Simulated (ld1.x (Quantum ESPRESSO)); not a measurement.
# Pseudopotential generation for iron: RRKJ, PBE, fully relativistic.

Fe, norm-conserving RRKJ (Kleinman–Bylander form), made with ld1.x (Quantum ESPRESSO) 7.5 (PBE, fully relativistic). Core [Ar], reference 3d6 4s1.75 4p0.25. Waves: 4p (bound): rc 2.20 bohr; 3d (bound): rc 1.80 bohr; 4s (bound): rc 2.05 bohr. Local part: the s channel. Core correction: none.

Open shells are filled in proportion to 2j + 1 (rel_dist='average').

All-electron outer shells of the reference configuration (PBE, scalar-relativistic, ld1.x):

```
shell  level (eV)  outermost node (bohr)  outermost maximum (bohr)
   3s      -94.48                   0.33                      0.70
   3p      -60.51                   0.30                      0.72
   3d       -7.96                      –                      0.71
   4s       -5.59                   1.00                      2.41
   4p       -1.55                   1.10                      3.29
```

(1) Estimate the cutoffs (Ry, on a coarse ladder) from which the occupation-weighted sum of valence levels, in a spherical-Bessel basis at the reference potential, stays within 10 and 1 mRy of its value at 400 Ry.

(2) What does a ghost test show?

(3) Which valence shell sets the plane-wave cutoff?

(4) Tests: 3d6 4s2 4p0; 3d6 4s1 4p0; 3d6 4s0 4p0; 3d6 4s0 4p2; 3d5 4s0 4p0; 3d6 4s0 4p1; 3d6 4s1.5 4p0. Which has the largest error in its energy relative to the reference configuration, and how large is it?

Answers

(1) 55 Ry and 80 Ry.

(2) No extra level below or beside the all-electron valence levels (p1/2, p3/2, d3/2, d5/2, s, f tested).

(3) 3d: its level needs 55 Ry to come within 1 mRy, against 18 Ry for 4s.

(4) 3d6 4s0 4p0, with +90 meV (all-electron minus pseudo) on +23.93 eV.

The run behind this needed 1.8 s of wall time on one thread (processor not recorded).
